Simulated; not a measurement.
Stepwise reaction of `[CH3][In]([SH])[SH]` with hydrogen, as a gas-phase model of exchange steps in deposition or etching. ΔE in kJ/mol.

Isolated molecules relaxed with PBE0-D4/def2-TZVP; ΔE leaves out vibrations. CBS: MP2 limit from def2 TZ/QZ plus the TZ coupled-cluster correction, frozen cores. This one scheme is used for every species. DFT in def2-TZVPP. B3LYP here is the variant with VWN-RPA as its local correlation; programs differ in this. def2 core potentials past Kr. For In outer-core shells are correlated without core-valence functions, which leaves a few kJ/mol of doubt a bond. One conformer a species, not always the lowest.

```csv
step,reaction,PBE-D4,B3LYP-D4,ωB97M-V,CCSD(T)/CBS
1,`[CH3][In]([SH])[SH]` + H₂ → `[CH3][InH][SH]` + H₂S,78.6,76.2,72.6,80.9
2,`[CH3][InH][SH]` + H₂ → `[CH3][InH2]` + H₂S,90.9,87.1,83.5,92.7
```

Task: By hand: ΔE of the 2 steps together at CCSD(T)/CBS.

Result: (80.9) + (92.7) = 173.6 kJ/mol, or 86.8 kJ/mol a step.

In ΔE each step is higher than the one before. All are uphill at CCSD(T)/CBS. PBE-D4 differs from CCSD(T)/CBS by -2.3 to -1.8 kJ/mol a step. Isolated molecules leave out the surface, adducts and barriers. Largest T1 diagnostic: 0.013.

Wall-clock times of runs on species here (2 to 9 atoms): PBE-D4/def2-TZVPP single point (5 runs), 0.1 to 2.9 s each; PBE0-D4/def2-TZVP vibrational analysis (5 runs), 0.15 s to 2.8 min each. They ran on 2 to 4 threads of Intel Xeon Platinum 8375C (where recorded). Some hosts were shared with other jobs. The program was a development build.
